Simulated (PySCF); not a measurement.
NICS in isomers of [C5H9N2S]+.

Probes without a nucleus sit at each ring's centroid and 1 Å off its mean plane on both sides; NICS is minus the shielding there, NICSzz its component along the normal. Level: GIAO PBE0/pcSseg-1 (PySCF, non-relativistic, gas phase) on the GFN2-xTB geometries, one conformer each. Atom numbers follow the mapped SMILES.

Question: Order these rings by mean NICS(1)zz, lowest (most negative) first (ppm).
A. ring N2–C3–C4–C6–N7 in `[CH3:1][n:2]1[cH:3][c:4]([SH:5])[cH:6][n+:7]1[CH3:8]` (charge +1)
B. ring C3–C4–S5–N6–N7 in `[CH3:1][CH2:2][c:3]1[cH:4][s:5][n:6][n+:7]1[CH3:8]` (charge +1)
C. ring N2–C3–C4–N5–C8 in `[CH3:1][n+:2]1[cH:3][cH:4][n:5]([CH2:6][SH:7])[cH:8]1` (charge +1)

Answer: B (-31.0), C (-26.9), A (-25.4).

| SMILES | ring | NICS(0) | NICS(1) | NICS(1)zz | HOMA | rms pucker (Å) | ring atoms with four or more neighbours |
| --- | --- | --- | --- | --- | --- | --- | --- |
| CCc1csn[n+]1C | 5-membered ring with 2 N and S; formal bonds all aromatic | -14.0 | -12.9 | -31.0 | – | 0.00 | 0 |
| C[n+]1ccn(CS)c1 | 5-membered ring with 2 N; formal bonds all aromatic | -13.8 | -10.3 | -26.9 | 0.93 | 0.00 | 0 |
| Cn1cc(S)c[n+]1C | 5-membered ring with 2 N; formal bonds all aromatic | -13.7 | -10.6 | -25.4 | 0.97 | 0.00 | 0 |

NICS(0) gives the same order. The isotropic NICS(1) gives another order. HOMA uses Krygowski's 1993 parameters; it is left out where a ring has a four-coordinate atom, a triple bond, no multiple bond or a kind of bond without parameters. NICS(1) and NICS(1)zz are means over the two faces.

Cost: 3 timed runs behind this (PBE0/pcSseg-1 NMR shielding; inputs of 17 atoms) took 28 to 32 s of wall time each, on one thread of Arm Neoverse V1 or Intel Xeon Platinum 8581C. The hosts were shared with other jobs, which can slow a run.
